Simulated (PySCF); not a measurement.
In(Cl)2(OH)(NH3) (Cl2H4InNO), SMILES N.[OH][In]([Cl])[Cl] (of its parts, which are bonded in the computed structure), neutral, multiplicity 1.

Coordinates come from a B3LYP-D3(BJ)/def2-SVP optimisation. The structure was generated by enumeration; whether it is a known compound was not checked. The def2 effective core potentials stand for the cores of In; spin–orbit coupling is left out. One conformer was computed; it need not be the lowest.

The numbers are results of TDDFT-PBE/def2-SVPD (PySCF 2.14.0), not measurements.

Vertical excitations. Gas-phase values at a fixed geometry. State labels are in the subgroup Cs.

Computed UV-visible absorptions:
```json
[
 {"state": "S1", "symmetry": "A\"", "energy (eV)": "4.21", "λ (nm)": "294", "f": "0.017", "main pairs": "HOMO→LUMO 98 %"},
 {"state": "S2", "symmetry": "A\"", "energy (eV)": "4.61", "λ (nm)": "269", "f": "0.029", "main pairs": "HOMO−1→LUMO 91 %"},
 {"state": "S3", "symmetry": "A\"", "energy (eV)": "4.69", "λ (nm)": "265", "f": "0.007", "main pairs": "HOMO−3→LUMO 93 %"},
 {"state": "S4", "symmetry": "A'", "energy (eV)": "4.71", "λ (nm)": "263", "f": "0.046", "main pairs": "HOMO−2→LUMO 88 %"},
 {"state": "S5", "symmetry": "A'", "energy (eV)": "4.80", "λ (nm)": "258", "f": "0.032", "main pairs": "HOMO−4→LUMO 95 %"},
 {"state": "S6", "symmetry": "A\"", "energy (eV)": "5.58", "λ (nm)": "222", "f": "0.000", "main pairs": "HOMO→LUMO+1 100 %"},
 {"state": "S7", "symmetry": "A'", "energy (eV)": "5.64", "λ (nm)": "220", "f": "0.071", "main pairs": "HOMO−5→LUMO 80 %"},
 {"state": "S8", "symmetry": "A\"", "energy (eV)": "5.98", "λ (nm)": "207", "f": "0.002", "main pairs": "HOMO−1→LUMO+1 98 %"},
 {"state": "S9", "symmetry": "A'", "energy (eV)": "6.05", "λ (nm)": "205", "f": "0.009", "main pairs": "HOMO−2→LUMO+1 84 %"},
 {"state": "S10", "symmetry": "A\"", "energy (eV)": "6.08", "λ (nm)": "204", "f": "0.015", "main pairs": "HOMO−3→LUMO+1 74 %, HOMO−6→LUMO 25 %"},
 {"state": "T1", "symmetry": "A\"", "energy (eV)": "3.88", "λ (nm)": "319", "f": "0", "main pairs": "HOMO→LUMO 100 %"},
 {"state": "T2", "symmetry": "A'", "energy (eV)": "4.26", "λ (nm)": "291", "f": "0", "main pairs": "HOMO−2→LUMO 98 %"},
 {"state": "T3", "symmetry": "A\"", "energy (eV)": "4.31", "λ (nm)": "288", "f": "0", "main pairs": "HOMO−1→LUMO 99 %"},
 {"state": "T4", "symmetry": "A\"", "energy (eV)": "4.44", "λ (nm)": "279", "f": "0", "main pairs": "HOMO−3→LUMO 100 %"}
]
```
Triplets are in the Tamm–Dancoff approximation, which puts them higher than full response would, so one can lie above its singlet here.
